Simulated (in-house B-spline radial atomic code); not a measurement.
Atomic self-consistent-field run: the nobelium ion No⁺. Level of theory: Dirac-Hartree-Fock, average of configuration, Fermi nucleus of rms radius 5.89892 fm, inside a hard spherical wall at 1.65 bohr; calculated with a radial B-spline atomic code at the basis-set limit.

Command:
```bash
python run_scf.py task.json out
```
Settings (nuclear radius in fm, mass in u):
```
Z                102
configuration    [Rn] 5f14 7p1
hamiltonian      dirac
method           hf
spin_polarised   False
nucleus          fermi
rms_radius       5.89892
atomic_mass      259.101
speed_of_light   137.035999084
wall_radius      1.65
```

Output (hartree, bohr):
```
 radial grid: 56 intervals, B-splines of order 8, outer radius 1.65 bohr

 iter        energy (Eh)    residual
    1      -36686.982821    2.68e+00
    2      -36692.997983    4.03e-01
    3      -36695.957173    8.24e-02
    4      -36696.039357    2.90e-02
    5      -36696.041111    7.77e-03
    6      -36696.042025    2.26e-03
    7      -36696.042113    6.61e-05
    8      -36696.042113    3.68e-06
    9      -36696.042113    3.72e-07

 total energy                    -36696.04211
 kinetic                           48120.6765
 electron-nucleus                 -98143.1043
 electron-electron                 13326.3857

 first-order corrections (not in the total)
   Gaunt                            61.7797
   retardation                      -6.4222
   frequency dependence             -1.6631
   self-energy                      54.0281
   Uehling                         -16.0299
   Wichmann-Kroll                    0.9476

 orbital      occ     eigenvalue          <r>       <r^2>       <1/r>     <1/r^3>     <1/r^2>       r_max    small
 1s1/2      2.000     -5521.8566    0.0116199  0.00019287     149.403           -     66884.2    0.006638  1.63e-01
 2s1/2      2.000     -1078.1767    0.0478298  0.00278785     38.7682           -     11781.4     0.04112  3.92e-02
 2p1/2      2.000     -1042.6793    0.0381076   0.0018718     38.8062           -     3941.28     0.02837  3.95e-02
 2p3/2      4.000      -804.1479    0.0497639   0.0030232     25.6992     51643.6     911.264     0.03866  3.18e-02
 3s1/2      2.000      -280.9151     0.125264     0.01814     13.9006           -     2837.05      0.1169  1.37e-02
 3p1/2      2.000      -264.5979     0.116961   0.0161192     13.8198           -      996.16      0.1075  1.37e-02
 3p3/2      4.000      -207.7220     0.137719   0.0221029     10.3477     13448.4     234.859      0.1276  1.14e-02
 3d3/2      4.000      -182.6208     0.118214   0.0164155     10.2284      2405.3     132.614      0.0974  1.12e-02
 3d5/2      6.000      -171.9449     0.124143   0.0179762     9.61123     1733.18      113.71      0.1026  1.07e-02
 4s1/2      2.000       -74.3888     0.270216   0.0825969     5.93767           -     795.933      0.2593  5.12e-03
 4p1/2      2.000       -66.7263     0.267101   0.0813817     5.83044           -     278.046      0.2545  5.02e-03
 4p3/2      4.000       -51.0422      0.30552    0.106126     4.67408     3764.16     67.6414      0.2916  4.21e-03
 4d3/2      4.000       -39.0277     0.299318    0.103242     4.48988     645.811     36.9436      0.2786  3.96e-03
 4d5/2      6.000       -36.2706     0.310426    0.110819     4.27182     451.345     31.7785       0.289  3.77e-03
 5s1/2      2.000       -15.1685     0.556761    0.347035     2.63714           -     210.765      0.5294  1.71e-03
 5p1/2      2.000       -11.9270     0.575435    0.372531     2.51504           -     70.2793      0.5405  1.59e-03
 5p3/2      4.000        -8.0466     0.659832    0.488386     2.07252     897.764     17.0326      0.6162  1.27e-03
 4f5/2      6.000       -20.4702     0.292924   0.0996053     4.02624     117.151     19.5149      0.2408  3.40e-03
 4f7/2      8.000       -19.7101     0.298218    0.103087     3.94465     108.056     18.6426      0.2453  3.32e-03
 5d3/2      4.000        -3.3175     0.723222    0.588528     1.83416     128.046     8.15686      0.6584  1.03e-03
 5d5/2      6.000        -2.7580     0.748277    0.627945     1.75309     87.5661     6.99758      0.6836  9.65e-04
 6s1/2      2.000         0.4611       1.0056     1.10011     1.36486           -     67.6601       1.063  6.90e-04
 6p1/2      2.000         1.9539      1.01768     1.13083     1.35976           -      25.207       1.097  7.16e-04
 6p3/2      4.000         3.5823      1.03921     1.18946     1.32678     444.724      8.4917       1.169  7.91e-04
 5f5/2      6.000         2.7046     0.858812    0.818487     1.44398     16.0699     3.40389      0.8041  6.89e-04
 5f7/2      8.000         2.8030     0.867854    0.834159     1.42341     14.8105     3.27206      0.8188  6.74e-04
 7p1/2      0.333        13.7022     0.998445     1.15507     1.61198           -     41.2858       1.361  1.36e-03
 7p3/2      0.667        16.3181     0.993344     1.14764     1.56408     717.599     13.0791       1.383  1.45e-03
```

Time taken, with all properties: 0.75 s on 1 thread of x86-64 server CPU, with other jobs on the host.

For the Dirac Hamiltonian the kinetic term is c α·p + (β - 1)c².
